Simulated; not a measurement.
Results of a calculation; reference values are marked as such.
All-electron atom: Mt in [Rn] 5f14 6d7 7s2 (a chosen configuration; the ground configuration is not known). Code: a radial shooting solver on a logarithmic mesh with Libxc functionals. Model: Dirac Kohn-Sham, LDA (Slater exchange, Perdew-Zunger correlation), spin-unpolarised, spherical densities, finite nucleus; open shells are shared between the two j in proportion to 2j + 1; Fermi nuclear charge, rms radius 6.02 fm (estimated from 0.836 A^(1/3) + 0.57 fm).

Normalised radial functions P(r) = r R(r) (large component), r in bohr:

r            7s1/2
0.0004619   0.0296
0.000631    0.0351
0.000862    0.0412
0.001178    0.0475
0.001609    0.0537
0.002198    0.0588
0.003003    0.0615
0.004135    0.0598
0.005649    0.0510
0.007718    0.0327
0.01054     0.0033
0.0144     -0.0346
0.01968    -0.0714
0.02688    -0.0876
0.03673    -0.0599
0.05018     0.0179
0.06855     0.1039
0.09365     0.1069
0.1279     -0.0224
0.1762     -0.1604
0.2407     -0.0747
0.3288      0.1719
0.4492      0.1818
0.6137     -0.1515
0.8384     -0.3456
1.145      -0.0574
1.565       0.4381
2.138       0.6992
2.921       0.6127
3.99        0.3556
5.451       0.1355
7.447       0.0312

7s1/2: eigenvalue -8.362 eV, 6 radial nodes at r = 0.0109, 0.0472, 0.123, 0.265, 0.542, 1.19 bohr, <r> = 2.69 bohr, 90 % of the charge inside 3.96 bohr.

The calculation behind this took 0.19 s (wall time) on one thread of Arm Neoverse V2. The host was shared, so the time is rough.
